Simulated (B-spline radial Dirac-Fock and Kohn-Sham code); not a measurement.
Md⁶²⁺: scattering cross sections and density moments

System: the Md⁶²⁺ ion, [Kr] 4d3.

Calculated with a B-spline atomic structure program, using Dirac-Fock densities.

| Quantity | Value |
| --- | --- |
| Sum of ⟨r⟩ | 5.560 bohr |
| Sum of ⟨r²⟩ | 1.232 bohr² |
| Sum of ⟨1/r⟩ | 803.28 per bohr |
| Langevin diamagnetic susceptibility | -0.976 × 10⁻⁶ cm³/mol |
| Lamb shielding (α²/3)Σ⟨1/r⟩ | 14260 ppm |

Coherent scattering is the Thomson cross section weighted by f₀², without anomalous dispersion; incoherent scattering is Klein-Nishina weighted by S. The Lamb formula is the non-relativistic shielding expression. Electron correlation is left out. A dash stands where the photon energy is too low for the impulse approximation behind that column.

```tsv
hν (keV)	coherent (b)	incoherent (b)	incoherent per electron (b)
2	1006	–	–
5	974.9	–	–
8.0478	921.2	–	–
10	878.3	–	–
100	92.21	12.27	0.315
200	30.00	12.77	0.327
500	5.927	10.45	0.268
1000	1.614	7.973	0.204
```

Incoherent scattering overtakes coherent scattering between 200 and 500 keV.
